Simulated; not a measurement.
Exchange energies: the exact (Fock) value of the Kohn-Sham orbitals and density-functional approximations, as 100 (|E| - |E exact|)/|E exact|, negative where the magnitude is too small. Species: Og [Rn] 5f14 6d10 7s2 7p6; Ac+ [Rn] 7s2; Pa23+ [Xe] 4f14. Calculated with a radial shooting solver on a logarithmic mesh with Libxc functionals: non-relativistic Kohn-Sham, PBE, spin-polarised, spherical densities, point nucleus. Every spin shell is full or empty, so the densities are truly spherical. Functionals are evaluated on that one density, not self-consistently.

functional             Og       Ac+     Pa23+
exact (hartree)  -645.760  -408.185  -403.385
LDA                 -3.22     -3.67     -3.76
revPBE              -0.30     -0.30     -0.27
WC                  -0.56     -0.63     -0.64
APBE                +0.14     +0.19     +0.21
SCAN                -0.09     0.00     +0.02
r2SCAN              -0.30     -0.24     -0.22
TASK                -1.61     -1.80     -1.75
MVS                 -0.02     +0.02     +0.02

Cost: 3 timed runs behind this took 0.35 to 0.55 s of wall time each, on one thread (processor not recorded).
